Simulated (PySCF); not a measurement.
Someone meant to run PySCF with CASSCF(8,6)/STO-3G on H4GeS2, singlet, geometry from GFN2-xTB.

Here is a job for PySCF.
```python
from pyscf import gto, scf, mcscf
import numpy

mol = gto.M(
    atom='''
Ge   -0.61390247   -0.08153311    0.02470235
S     0.42409108    1.77348456    0.64700917
S     0.81915685   -1.60836734   -0.69703526
H    -1.38795751   -0.56275611    1.23166097
H    -1.57941244    0.16865621   -1.11225926
H     1.11726423    1.88045741   -0.48025280
H     1.60301782   -1.51917354    0.37079347
''',
    basis='sto-3g',
    verbose=4,
)

mf = scf.RHF(mol)
mf.kernel()
mc = mcscf.CASSCF(mf, 41, 8)
mc.fix_spin_(ss=0.0)
mc.kernel()
occ = numpy.linalg.eigvalsh(mc.fcisolver.make_rdm1(mc.ci, mc.ncas, mc.nelecas))[::-1]
ss = mc.fcisolver.spin_square(mc.ci, mc.ncas, mc.nelecas)[0]
print('natural occupations', occ.round(4), ' <S^2>', round(ss, 4))
```

Output, abridged:

```
basis = sto-3g
ecp = {}

******** <class 'pyscf.scf.hf.RHF'> ********
method = RHF
initial guess = minao
damping factor = 0
level_shift factor = 0
DIIS = <class 'pyscf.scf.diis.CDIIS'>
diis_start_cycle = 1
diis_space = 8
diis_damp = 0
SCF conv_tol = 1e-09
SCF conv_tol_grad = None
SCF max_cycles = 50
direct_scf = True
direct_scf_tol = 1e-13
Set gradient conv threshold to 3.16228e-05
Initial guess from minao.
init E= -2837.31215464599
  HOMO = -0.415282094716305  LUMO = -0.0456830170121852  gap/eV = 10.05730
cycle= 1 E= -2840.42231744851  delta_E= -3.11  |g|= 0.39  |ddm|= 3.13
  HOMO = -0.225362960596281  LUMO = 0.38233530326774  gap/eV = 16.53631
cycle= 2 E= -2840.48440626012  delta_E= -0.0621  |g|= 0.0393  |ddm|= 0.714
  HOMO = -0.260478134798138  LUMO = 0.343483633905965  gap/eV = 16.43464
cycle= 3 E= -2840.48538419848  delta_E= -0.000978  |g|= 0.0096  |ddm|= 0.0911
  HOMO = -0.261752519399413  LUMO = 0.344102649085881  gap/eV = 16.48616
cycle= 4 E= -2840.48545488845  delta_E= -7.07e-05  |g|= 0.00148  |ddm|= 0.0302
  HOMO = -0.261563833475332  LUMO = 0.344309288985581  gap/eV = 16.48665
cycle= 5 E= -2840.48545668366  delta_E= -1.8e-06  |g|= 0.000215  |ddm|= 0.00503
  HOMO = -0.261655154715408  LUMO = 0.344323386037363  gap/eV = 16.48952
cycle= 6 E= -2840.4854567172  delta_E= -3.35e-08  |g|= 3.42e-05  |ddm|= 0.000661
  HOMO = -0.26165576436094  LUMO = 0.34431703264626  gap/eV = 16.48936
cycle= 7 E= -2840.4854567182  delta_E= -1e-09  |g|= 9.16e-06  |ddm|= 0.000112
  HOMO = -0.261656516692748  LUMO = 0.34431721068851  gap/eV = 16.48939
cycle= 8 E= -2840.4854567183  delta_E= -9.91e-11  |g|= 1.75e-06  |ddm|= 4.39e-05
  HOMO = -0.261656659977267  LUMO = 0.344317170485819  gap/eV = 16.48939
Extra cycle  E= -2840.48545671831  delta_E= -4.55e-12  |g|= 8.58e-07  |ddm|= 5.87e-06
converged SCF energy = -2840.48545671831
Traceback (most recent call last):
  File "input.py", line 22, in <module>
  File "site-packages/pyscf/mcscf/mc1step.py", line 870, in kernel
  File "site-packages/pyscf/mcscf/casci.py", line 878, in check_sanity
AssertionError
```

Problem. Diagnose this run.

Solution. The active space reaches past the basis. The run stops with an error: `AssertionError`. Mend: 6 orbitals.
```diff
 mf.kernel()
-mc = mcscf.CASSCF(mf, 41, 8)
+mc = mcscf.CASSCF(mf, 6, 8)
 mc.fix_spin_(ss=0.0)
```
The mended run converges to -2840.51134 Eh.
